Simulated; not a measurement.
A made-up structure of C2H4BO (charge +1), closed shell:

B1  (-0.492, 0.029, -1.062)
C2  (-0.039, 1.250, -0.615)
O3  (0.290, 0.287, 0.642)
C4  (-0.368, -0.997, 0.076)
H5  (0.213, 2.284, -0.472)
H6  (-1.555, -0.401, -1.150)
H7  (0.366, -1.799, 0.051)
H8  (-1.228, -1.203, 0.708)
(Å)

It is relaxed with PBE-D4/def2-SVP and then PBE0-D4/def2-TZVP. Atoms count as bonded within 1.22 times the sum of their covalent radii (H–H: 0.88 Å). The end point is not checked to be a true minimum.

(1) Does its bonding change? (Judge from chemistry; the calculation decides.)

Results:

(1) By the calculation: No: no bond forms or breaks.

Where it ends: The first stage lowers the energy by 3.54 eV in 16 steps. It ends as C₂H₄BO ([BH]1[CH][O][CH2]1), total charge +1:
| atom | x (Å) | y (Å) | z (Å) |
| --- | --- | --- | --- |
| B1 | -0.9631 | -0.0694 | -0.9833 |
| C2 | -0.0406 | 1.0927 | -0.3137 |
| O3 | 0.4369 | 0.3482 | 0.5776 |
| C4 | -0.3126 | -0.9374 | 0.1721 |
| H5 | 0.2750 | 2.1380 | -0.3467 |
| H6 | -1.7221 | -0.1773 | -1.8773 |
| H7 | 0.4331 | -1.6948 | -0.0734 |
| H8 | -0.9204 | -1.2512 | 1.0219 |

Labels in which every atom is bracketed show which atoms are joined, not bond orders.

For scale, one of the runs: PBE0-D4/def2-TZVP relaxation, 148 basis functions, launched by `dft run in.yaml --threads 2 --pin off --events-out ev --progress --plain --max-ram 4352MiB`. The run took about 17 s on 2 CPU threads of an Intel Xeon Platinum 8259CL (shared host).
